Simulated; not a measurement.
Correlation energies from several functionals, in hartree. Species: Bi [Hg] 6p3; Rf4+ [Rn] 5f14. Calculated with a radial shooting solver on a logarithmic mesh with Libxc functionals: non-relativistic Kohn-Sham, PBE, spin-polarised, spherical densities, point nucleus. Every spin shell is full or empty, so the densities are truly spherical. Functionals are evaluated on that one density, not self-consistently.

| functional | Bi | Rf4+ |
|---|---|---|
| PW92 | -8.6277 | -11.044 |
| PZ | -8.6340 | -11.058 |
| Chachiyo | -8.5332 | -10.936 |
| P86 | -5.7220 | -7.4388 |
| AM05 | -8.1365 | -10.471 |
| TPSS | -5.0872 | -6.6501 |
| SCAN | -5.1222 | -6.7086 |
| r2SCAN | -5.1400 | -6.7079 |

Of two timed runs behind this, the shorter took 0.46 s of wall time and the longer 0.48 s, on one thread (processor not recorded).
